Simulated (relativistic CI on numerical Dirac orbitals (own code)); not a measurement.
**Sensitivity of the levels of Fm⁸³⁺ to α and to the nuclear radius**

Method of calculation: Dirac-Coulomb-Breit CI, KLI orbitals optimised for each configuration, derivatives by finite differences, unscaled Slater integrals, QED left out (own radial code, finite nucleus).

Configuration list (outside the closed core [Ne]): 3s²3p⁵, 3s²3p⁴3d, 3s3p⁶, 3s²3p³3d², 3s3p⁵3d, 3p⁵3d², 3s3p⁴3d², 3p⁶3d. Levels of other configurations are missing.

With x = (α/α₀)² − 1 an excitation energy changes as ω = ω₀ + qx; K = 2q/ω₀ is the relative enhancement. Terms are leading LS components, so labels can repeat. The field-shift factor is F = δν/δ⟨r²⟩ for the transition from the lowest level.

Lowest level 3s²3p⁵ ²P°3/2.

```
           Level  ω₀ (cm⁻¹)   q (cm⁻¹)      K  F (GHz/fm²)
  3s²3p⁴3d ²D3/2    2871387     304300  0.212          204
  3s²3p⁴3d ⁴D5/2    2954356     302800  0.205          211
  3s²3p⁴3d ⁴P1/2    2964958     312500  0.211          174
  3s²3p⁴3d ²F7/2    2968673     275300  0.185          216
  3s²3p⁴3d ²D3/2    3232414     316800  0.196          228
  3s²3p⁴3d ²F7/2    5438593  2.958e+06   1.09          516
  3s²3p⁴3d ⁴F9/2    5457297  2.945e+06   1.08          536
  3s²3p⁴3d ²P1/2    5576723  2.998e+06   1.08          394
  3s²3p⁴3d ²D5/2    5817581   2.99e+06   1.03          525
3s²3p³3d² ⁴F°3/2    5895295     629500  0.214          477
  3s²3p⁴3d ²P3/2    5906762  3.001e+06   1.02          530
  3s²3p⁴3d ²D5/2    5960478  3.003e+06   1.01          496
3s²3p³3d² ²F°5/2    5974625     627400   0.21          463
```

At this charge energies of transitions that change n are usually good to better than 1 %, and those within a shell (Δn = 0) to a few per cent.
